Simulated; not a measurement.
Values are calculated unless marked as measured or tabulated.
The potassium ion K18+, 1 electrons, occupied as 5d1 (not the ground configuration). Code: a radial shooting solver on a logarithmic mesh with Libxc functionals. Model: non-relativistic Kohn-Sham, TPSS, spin-unpolarised, spherical densities, point nucleus; meta-GGA in the generalised Kohn-Sham scheme; without spin polarisation the odd electron is poorly described.

Normalised radial functions P(r) = r R(r), r in bohr:

```
   r/bohr * 5d (the largest magnitude, 0.928, reaches the edge; | marks zero)
 0.006176                             *
 0.007019                             *
 0.007914                             *
 0.008923                             *
  0.01006                             *
  0.01134                             *
  0.01289                             *
  0.01454                             *
  0.01639                             *
  0.01848                             *
    0.021                             *
  0.02368                             *
   0.0267                             *
   0.0301                             *
  0.03394                             *
  0.03858                             *
  0.04349                             *
  0.04904                             *
  0.05529                             |*
  0.06234                             |*
  0.07085                             |*
  0.07989                             |*
  0.09007                             | *
   0.1016                             |  *
   0.1145                             |  *
   0.1301                             |   *
   0.1467                             |     *
   0.1654                             |      *
   0.1865                             |        *
   0.2103                             |         *
    0.239                             |           *
   0.2695                             |             *
   0.3039                             |              *
   0.3426                             |              *
   0.3863                             |             *
   0.4391                             |          *
    0.495                             |      *
   0.5582                             |*
   0.6293                        *    |
   0.7096                 *           |
   0.8064            *                |
   0.9093           *                 |
    1.025              *              |
    1.156                     *       |
    1.314                             |  *
    1.481                             |             *
     1.67                             |                      *
    1.883                             |                          *
    2.123                             |                         *
    2.413                             |                   *
    2.721                             |            *
    3.068                             |      *
    3.459                             |  *
      3.9                             |*
    4.432                             *
    4.997                             *
    5.634                             *
```

5d: eigenvalue -191.78 eV, 2 radial nodes at r = 0.571, 1.27 bohr, <r> = 1.81 bohr, 90 % of the charge inside 2.54 bohr.

Run time: the run behind this took 0.04 s (wall time) on one thread (processor not recorded).
